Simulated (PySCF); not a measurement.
## SMILES [cH]12->[Al+]345<-[cH]1[cH]->3[cH-]->4[cH]->52, C5H5Al

Geometry:
```tsv
atom	x (Å)	y (Å)	z (Å)
Al1	-0.032	0.026	-1.982
C2	-0.903	0.779	0.166
C3	0.466	1.101	0.147
C4	1.194	-0.102	0.121
C5	0.275	-1.166	0.123
C6	-1.020	-0.622	0.152
H7	-1.712	1.478	0.301
H8	0.883	2.087	0.266
H9	2.263	-0.192	0.216
H10	0.522	-2.210	0.220
H11	-1.935	-1.178	0.272
```

Level of theory: GIAO HF/def2-SVP magnetisability, rotational g tensor and spin-rotation constants, non-relativistic, gas phase (PySCF). Geometry: GFN2-xTB.

**Question.** Give the nuclear spin-rotation constants along the inertial axes (H = +C I·J) beside the isotropic shieldings.

**Answer.** Rotational constants 4.5243, 3.5418, 3.5416 GHz. A star marks the isotopologue with that one atom substituted, in its own axes.
```csv
atom,isotope,Caa (kHz),Cbb (kHz),Ccc (kHz),mean (kHz),σ (ppm)
Al1,27Al,-0.009,0.041,0.041,0.025,785.5
H7,1H,-0.460,-0.044,-0.044,-0.183,26.2
H8,1H,-0.460,-0.044,-0.044,-0.183,26.2
H9,1H,-0.460,-0.044,-0.044,-0.183,26.2
H10,1H,-0.459,-0.044,-0.044,-0.183,26.2
H11,1H,-0.460,-0.044,-0.044,-0.183,26.2
C2,13C*,0.482,1.282,1.030,0.931,93.9
```
Where two moments of inertia are equal or nearly so, the constants along those axes are given as their average.
For the geometry as given, no vibrational averaging.

The PySCF run behind this (11 atoms in its input) took 5.9 s of wall time on one thread of Arm Neoverse N1, with a peak memory of 0.5 GiB. The host was shared with other jobs.
